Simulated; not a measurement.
Total energies of C₁₂H₈F₆IP (relaxed from a model of dibenziodolium hexafluorophosphate, whose bonding it doesn't keep) from the program at PBE0-D4/def2-TZVP, gas phase (1 Eh = 27.2114 eV = 2625.5 kJ/mol). The reference geometry is relaxed at PBE-D4/def2-SVP.

```
                state                    geometry  energy (Eh)
     charge 0 singlet                   reference  -1699.61682
     charge 1 doublet                   reference  -1699.30829
    charge -1 doublet                   reference  -1699.61768
    charge -1 doublet  relaxed at PBE-D4/def2-SVP  -1699.65767
free F atom (doublet)                           –    -99.67617
free P atom (quartet)                           –   -341.13505
free C atom (triplet)                           –    -37.80537
free I atom (doublet)                           –   -297.69312
free H atom (doublet)                           –     -0.50104
```

In the def2 sets I takes a core potential; there is no spin–orbit coupling. Single mean-field runs in def2-TZVP are fitted with def2-universal-jkfit.

(1) Work out the vertical ionisation energy to the doublet.

(2) Work out the vertical electron affinity, to the doublet.

(3) Give the fundamental gap IE − EA, the Mulliken electronegativity (IE + EA)/2 and the hardness (IE − EA)/2.

(4) How much does the charge -1 doublet relax, and what is the adiabatic electron affinity?

(5) What is the binding energy per atom against free atoms?

(1) E(charge 1 doublet) − E(charge 0 singlet) = -1699.30829 − (-1699.61682) = 0.30853 Eh = 8.40 eV. For comparison, −ε of the highest occupied level is 6.86 eV at this level, 1.54 eV less.

(2) E(charge 0 singlet) − E(charge -1 doublet) = -1699.61682 − (-1699.61768) = 0.00086 Eh = 0.02 eV; so near zero that its sign isn't settled. The basis lacks diffuse functions, which makes affinities too small.

(3) From the values in Eh: IE − EA = 0.30853 − 0.00086 = 0.30767 Eh = 8.37 eV; (IE + EA)/2 = 4.21 eV; (IE − EA)/2 = 4.19 eV. The HOMO–LUMO gap of the same run is 5.58 eV, 2.79 eV smaller than the fundamental gap.

(4) Relaxation: -1699.61768 − (-1699.65767) = 0.03999 Eh = 1.09 eV. Adiabatic electron affinity: 0.04085 Eh = 1.11 eV, without zero-point energy. 

(5) Atoms: 6 × (-99.67617) + 1 × (-341.13505) + 12 × (-37.80537) + 1 × (-297.69312) + 8 × (-0.50104) = -1694.55795 Eh. Binding: -1694.55795 − (-1699.61682) = 5.05887 Eh = 137.66 eV, or 4.92 eV for each of 28 atoms (no zero-point energy, no counterpoise term).

At PBE0-D4/def2-TZVP the highest occupied level of the charge -1 doublet lies above zero (up to 1.30 eV). Energy differences put its binding near zero (0.02 eV; vertical, to the charge 0 singlet, at PBE0-D4/def2-TZVP), which leaves it undecided.

Run times: 4 timed runs behind this (PBE0-D4/def2-TZVP single point; inputs of 28 atoms) took 7.5 to 16 s of wall time each, on one NVIDIA H100 GPU, with 2 threads of AMD EPYC 7R13. Launch command: `dft run in.yaml --threads 2 --pin off --events-out ev --progress --plain --max-ram 32768MiB --backend cuda --devices 0, --max-vram 18GiB`. The hosts and some GPUs were shared, so the times are rough. The program was a development build.
